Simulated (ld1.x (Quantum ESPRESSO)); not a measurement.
Pseudopotential generation for technetium: PAW, PBE, scalar-relativistic.

```json
{
 "Element": "Tc",
 "Generator": "ld1.x (Quantum ESPRESSO) 7.5",
 "Type": "PAW",
 "Functional": "PBE",
 "Relativity": "scalar-relativistic",
 "Frozen core": "[Ar] 3d10",
 "Valence charge": "15",
 "Reference configuration": "4s2 4p6 4d5.5 5s1.5 5p0",
 "Partial waves": "4s (bound): rcut 1.45, rcutus 1.70 bohr; 5s (bound): rcut 1.45, rcutus 1.70 bohr; 4p (bound): rcut 1.55, rcutus 1.90 bohr; 5p (bound, empty): rcut 1.55, rcutus 1.90 bohr; 4d (bound): rcut 1.40, rcutus 1.70 bohr; 4d channel at 3.35 Ry: rcut 1.40, rcutus 1.70 bohr",
 "Local potential": "all-electron potential smoothed inside 1.85 bohr (lloc = -1)",
 "Core correction": "Bessel-smoothed model core inside 0.80 bohr",
 "Augmentation charge": "BESSEL, radius 1.25 bohr"
}
```

All-electron outer shells of the reference configuration (PBE, scalar-relativistic, ld1.x):

```json
{"shell": "3p", "level (eV)": "-414.26", "outermost node (bohr)": "0.16", "outermost maximum (bohr)": "0.36"}
{"shell": "3d", "level (eV)": "-248.15", "outermost node (bohr)": "–", "outermost maximum (bohr)": "0.31"}
{"shell": "4s", "level (eV)": "-71.79", "outermost node (bohr)": "0.50", "outermost maximum (bohr)": "0.95"}
{"shell": "4p", "level (eV)": "-43.83", "outermost node (bohr)": "0.51", "outermost maximum (bohr)": "1.03"}
{"shell": "4d", "level (eV)": "-5.52", "outermost node (bohr)": "0.50", "outermost maximum (bohr)": "1.29"}
{"shell": "5s", "level (eV)": "-4.59", "outermost node (bohr)": "1.28", "outermost maximum (bohr)": "2.79"}
{"shell": "5p", "level (eV)": "-1.18", "outermost node (bohr)": "1.46", "outermost maximum (bohr)": "3.86"}
```

Results:

```
Configuration tests                       : test run stopped at test 1 of 7 (negative rho)
Lowest eigenvalue of the overlap operator : -3.87 (p channel); it is negative, so in a basis up to 400 Ry S is not positive definite and the file is unfit for use
```

The ghost test of this file was not conclusive. Its overlap operator is not positive definite in a basis up to 400 Ry (lowest eigenvalue p -3.87), so the file is unfit for use: the generalised eigenproblem breaks down once the basis is large enough, and its test numbers describe a broken file.

Generation and tests took about 1.2 s on one core of a shared server CPU.
